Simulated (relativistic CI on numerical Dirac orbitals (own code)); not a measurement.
Energy levels of Lr9+

Computed by Dirac-Coulomb-Breit CI, orbitals from a KLI potential per configuration, QED by a radiative potential, unscaled Slater integrals (own radial code, finite nucleus).

Configurations in the expansion (outside the closed core [Xe] 4f14 5d10): 5f⁸6s²6p⁶, 5f⁹6s²6p⁵, 5f¹⁰6s6p⁵. Levels of other configurations are missing.

| No. | Configuration | Term | J | E (cm⁻¹) | % | Next component (%) | Landé g |
| --- | --- | --- | --- | --- | --- | --- | --- |
| 1 | 5f⁹(6H°)6p⁵ | ⁷I | 9 | 0.0 | 69 | 25 ⁵K | 1.290 |
| 2 | 5f⁹(6H°)6p⁵ | ⁷H | 8 | 13466.1 | 39 | 39 ⁵I | 1.266 |
| 3 | 5f⁹(6H°)6p⁵ | ⁵G | 6 | 13577.9 | 54 | 18 ³H | 1.275 |
| 4 | 5f⁹(6F°)6p⁵ | ⁷G | 7 | 13855.2 | 38 | 33 ⁵H | 1.310 |
| 5 | 5f⁹(4F°)6p⁵ | ⁵G | 6 | 17456.3 | 30 | 26 ⁷F | 1.348 |
| 6 | 5f⁹(4F°)6p⁵ | ⁵F | 5 | 19165.9 | 27 | 21 ⁵G | 1.278 |
| 7 | 5f⁹(6H°)6p⁵ | ⁷I | 8 | 19294.4 | 70 | 13 ⁵I | 1.264 |
| 8 | 5f⁹(4G°)6p⁵ | ⁵H | 7 | 25095.8 | 36 | 17 ⁷I | 1.257 |
| 9 | 5f⁹(4F°)6p⁵ | ³D | 3 | 25729.9 | 34 | 17 ⁵D | 1.255 |
| 10 | 5f⁹(6H°)6p⁵ | ⁷G | 5 | 26962.3 | 19 | 16 ⁷F | 1.364 |
| 11 | 5f⁹(4D°)6p⁵ | ⁵D | 2 | 27319.0 | 16 | 16 ³P | 1.380 |
| 12 | 5f⁹(4G°)6p⁵ | ⁵F | 4 | 27745.0 | 20 | 16 ⁷G | 1.278 |
| 13 | 5f⁹(6F°)6p⁵ | ⁷G | 7 | 29364.6 | 51 | 13 ⁵H | 1.327 |
| 14 | 5f⁹(6F°)6p⁵ | ⁵G | 6 | 29470.8 | 37 | 20 ⁷G | 1.319 |
| 15 | 5f⁹(6H°)6p⁵ | ⁷H | 6 | 29944.1 | 25 | 19 ⁵G | 1.242 |
| 16 | 5f⁹(2K°)6p⁵ | ³L | 9 | 30795.1 | 26 | 20 ⁷I | 1.155 |
| 17 | 5f⁹(4G°)6p⁵ | ³F | 4 | 31043.6 | 24 | 17 ⁵D | 1.289 |
| 18 | 5f⁹(6H°)6p⁵ | ⁵G | 5 | 31189.1 | 43 | 28 ⁷G | 1.264 |
| 19 | 5f⁹(6H°)6p⁵ | ⁷G | 3 | 31768.0 | 18 | 15 ⁵F | 1.283 |
| 20 | 5f⁹(6F°)6p⁵ | ⁷F | 4 | 32256.1 | 23 | 15 ⁷G | 1.367 |
| 21 | 5f⁹(4D°)6p⁵ | ³D | 1 | 32474.0 | 28 | 16 ¹P | 1.151 |
| 22 | 5f⁹(6H°)6p⁵ | ⁷H | 7 | 33112.0 | 32 | 22 ⁵I | 1.201 |
| 23 | 5f⁹(6F°)6p⁵ | ⁵F | 5 | 33747.6 | 33 | 20 ⁷G | 1.345 |
| 24 | 5f⁹(6H°)6p⁵ | ⁵I | 6 | 34960.9 | 19 | 18 ⁷G | 1.219 |
| 25 | 5f⁹(6H°)6p⁵ | ⁷G | 2 | 36584.8 | 42 | 25 ⁵F | 0.960 |
| 26 | 5f⁹(4K°)6p⁵ | ⁵L | 10 | 36834.7 | 56 | 27 ⁵M | 1.154 |
| 27 | 5f⁹(4M°)6p⁵ | ⁵M | 11 | 37096.6 | 62 | 20 ³N | 1.143 |
| 28 | 5f⁹(6H°)6p⁵ | ⁷G | 1 | 37249.9 | 37 | 27 ⁵F | 0.231 |
| 29 | 5f⁹(4G°)6p⁵ | ⁵G | 4 | 37295.6 | 30 | 15 ⁷H | 1.168 |
| 30 | 5f⁹(6H°)6p⁵ | ⁷G | 3 | 37580.3 | 19 | 15 ⁵F | 1.331 |
| 31 | 5f⁹(4G°)6p⁵ | ⁵H | 5 | 38863.8 | 19 | 15 ⁵I | 1.103 |
| 32 | 5f⁹(6F°)6p⁵ | ⁵D | 2 | 40259.5 | 17 | 14 ³F | 1.139 |
| 33 | 5f⁹(6H°)6p⁵ | ⁵G | 3 | 40467.6 | 22 | 15 ⁷D | 1.213 |
| 34 | 5f⁹6s²6p⁵ | ⁵D | 1 | 40576.7 | 21 | 19 ⁷D | 1.766 |
| 35 | 5f⁹(6F°)6p⁵ | ⁵F | 4 | 40676.6 | 27 | 20 ⁵D | 1.335 |
| 36 | 5f⁹(6H°)6p⁵ | ⁷H | 8 | 40763.9 | 16 | 16 ³L | 1.106 |
| 37 | 5f⁹6s²6p⁵ | ³I | 6 | 41348.4 | 15 | 14 ³K | 1.116 |
| 38 | 5f⁹(4D°)6p⁵ | ⁵D | 0 | 42137.3 | 36 | 29 ³P |  |
| 39 | 5f⁹(6F°)6p⁵ | ⁵F | 3 | 42337.0 | 16 | 16 ⁷D | 1.237 |
| 40 | 5f⁹(2H°)6p⁵ | ³I | 7 | 42875.4 | 18 | 16 ⁵I | 1.130 |
| 41 | 5f⁹(6F°)6p⁵ | ⁵D | 2 | 43093.3 | 20 | 15 ⁵G | 1.063 |
| 42 | 5f⁹(6F°)6p⁵ | ⁵D | 4 | 43421.1 | 16 | 13 ³F | 1.186 |
| 43 | 5f⁹(6F°)6p⁵ | ⁵D | 1 | 44555.9 | 19 | 14 ⁷G | 1.330 |
| 44 | 5f⁸6s²6p⁶ | ⁷F | 6 | 45836.4 | 44 | 23 ⁵G | 1.359 |
| 45 | 5f⁹(6F°)6p⁵ | ⁵G | 5 | 46007.1 | 16 | 11 ³G | 1.190 |
| 46 | 5f⁹(6H°)6p⁵ | ⁷H | 5 | 46543.1 | 30 | 20 ⁵G | 1.237 |
| 47 | 5f⁹6s²6p⁵ | ⁵F | 4 | 46814.0 | 13 | 12 ⁷D | 1.220 |
| 48 | 5f⁹(6F°)6p⁵ | ⁵F | 2 | 46830.7 | 33 | 18 ³D | 1.004 |
| 49 | 5f⁹(4G°)6p⁵ | ³G | 3 | 46832.1 | 22 | 18 ⁵H | 0.983 |
| 50 | 5f⁹6s²6p⁵ | ³K | 8 | 47363.2 | 22 | 21 ⁵K | 1.114 |
| 51 | 5f⁹(4M°)6p⁵ | ⁵N | 12 | 47554.6 | 77 | 21 ³O | 1.145 |
| 52 | 5f⁹(2P°)6p⁵ | ³D | 3 | 48297.8 | 15 | 15 ⁵P | 1.366 |
| 53 | 5f⁹6s²6p⁵ | ³L | 9 | 48411.5 | 24 | 21 ⁵L | 1.100 |
| 54 | 5f⁹(6H°)6p⁵ | ⁵H | 6 | 48485.0 | 30 | 14 ⁷I | 1.165 |
| 55 | 5f⁹(6P°)6p⁵ | ⁷P | 4 | 48600.2 | 19 | 17 ⁵D | 1.269 |
| 56 | 5f⁹(4G°)6p⁵ | ⁵H | 7 | 49267.9 | 48 | 20 ⁷I | 1.210 |
| 57 | 5f⁹(4K°)6p⁵ | ⁵L | 10 | 50427.8 | 28 | 26 ⁵M | 1.110 |
| 58 | 5f⁹(4K°)6p⁵ | ³I | 7 | 51006.6 | 24 | 16 ³K | 1.091 |
| 59 | 5f⁹(2F°)6p⁵ | ³F | 4 | 51555.5 | 15 | 14 ⁵D | 1.146 |
| 60 | 5f⁹(4K°)6p⁵ | ³K | 8 | 51798.0 | 28 | 22 ⁵I | 1.117 |
| 61 | 5f⁹(6H°)6p⁵ | ⁵I | 6 | 51993.1 | 22 | 15 ⁵H | 1.167 |
| 62 | 5f⁹(6P°)6p⁵ | ⁵P | 1 | 52331.3 | 26 | 21 ⁵F | 1.364 |
| 63 | 5f⁹(6F°)6p⁵ | ⁷F | 2 | 52453.4 | 14 | 13 ⁷D | 1.115 |
| 64 | 5f⁹(4L°)6p⁵ | ⁵M | 11 | 52678.0 | 47 | 38 ³N | 1.124 |
| 65 | 5f⁹(4D°)6p⁵ | ⁵F | 5 | 52700.8 | 19 | 16 ⁵I | 1.187 |
| 66 | 5f⁹(6H°)6p⁵ | ⁷G | 4 | 53408.9 | 15 | 13 ⁵G | 1.224 |
| 67 | 5f⁹6s²6p⁵ | ³P | 2 | 54036.8 | 15 | 14 ⁵S | 1.509 |
| 68 | 5f⁹(2H°)6p⁵ | ³H | 5 | 54093.0 | 16 | 14 ⁵I | 1.074 |
| 69 | 5f⁹(4F°)6p⁵ | ⁵G | 6 | 54370.1 | 16 | 16 ⁷G | 1.175 |
| 70 | 5f⁹(4H°)6p⁵ | ⁵H | 5 | 55217.9 | 20 | 19 ⁵G | 1.206 |

Energies count from the lowest computed level. Percentages are summed over parent terms; the parents shown are those of the largest component, closed shells are left out there.

The mean weight of the leading LS term, summed over parents, in these 70 levels is 29 %, and that of the leading jj configuration (from the same eigenvectors) 61 %, so jj coupling describes them better and the LS labels are nominal.

At this charge transitions that keep the count of f electrons are usually good to a few per cent. Terms inside the open d or f shell come out 10 to 20 % too wide with unscaled integrals. Levels and lines within the n = 5 or 6 shells can be off by up to 10 % or somewhat more, and those that change n by about 2 %, since core polarisation is missing. Levels that differ in their count of f electrons can be misplaced by several ten thousand cm⁻¹, since the correlation energy of f electrons is missing or only estimated; rates across such gaps can be off by orders of magnitude. The computed lowest level isn't the tabulated ground level, which NIST ASD gives as 5f8 7F6; for such ions that label comes from theory and may be the wrong one.

LS names give the leading component of a level, which can be under half, so a name can repeat, a term be missing and a line seem to break the LS rules.

Time and hardware: the calculation behind this took 3.5 s on one thread (processor not recorded).
